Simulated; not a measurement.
Cost and result up the ladder for MoCp(NO)2H (C5H6MoN2O2) (16 atoms). Charge 0, multiplicity 1. Geometry: PBE0-D4/def2-SVP.

```xyz
16

Mo    0.6978    0.4862   -0.2080
C    -1.5116    0.4010    0.6618
C    -0.7179   -0.5558    1.3581
C    -0.3067   -1.5463    0.4261
C    -0.8465   -1.2028   -0.8473
C    -1.5877   -0.0013   -0.6980
H    -1.9836    1.2815    1.0958
H    -0.4805   -0.5383    2.4212
H     0.3015   -2.4223    0.6483
H    -0.7196   -1.7659   -1.7712
H    -2.1254    0.5192   -1.4881
N     2.2540   -0.0508   -0.9636
O     3.2309   -0.4745   -1.4267
N     1.5044    1.7721    0.7804
O     1.9816    2.5646    1.4822
H     0.3093    1.5336   -1.4710
```

The program on 4 threads of Arm Neoverse V2 on a shared host. Times are rough, and most runs start from the orbitals of an earlier one. CAM-B3LYP-D4/def2-TZVP serves as the yardstick here, not as an exact answer. Differences are given only for rows in sets of like size (and for xTB, whose basis is part of the method), since another set adds its own error. Binding counts from free atoms at the same level (Mo septet, C triplet, H doublet, N quartet, O triplet; other spins of the atoms weren't run), without zero-point energy or a counterpoise term.

In the def2 sets Mo takes a core potential; there is no spin–orbit coupling.

Run but left out: MP2/def2-TZVP, CCSD(T)/def2-SVP (restricted singlet, unstable towards broken spin symmetry).

```
                          level  functions  wall time  binding energy per atom (eV)  difference from CAM-B3LYP-D4/def2-TZVP (eV)
                PBE-D4/def2-SVP        187      3.2 s                          4.93                                            –
               PBE0-D4/def2-SVP        187      4.9 s                          4.65                                            –
               PBE-D4/def2-TZVP        355        7 s                          4.86                                         0.33
              BLYP-D4/def2-TZVP        355        7 s                          4.69                                         0.16
            r2SCAN-D4/def2-TZVP        355       13 s                          4.60                                         0.06
         CAM-B3LYP-D4/def2-TZVP        355       15 s                          4.53                                         0.00
PBE0-D4/def2-TZVP (with forces)        355       18 s                          4.59                                         0.06
```
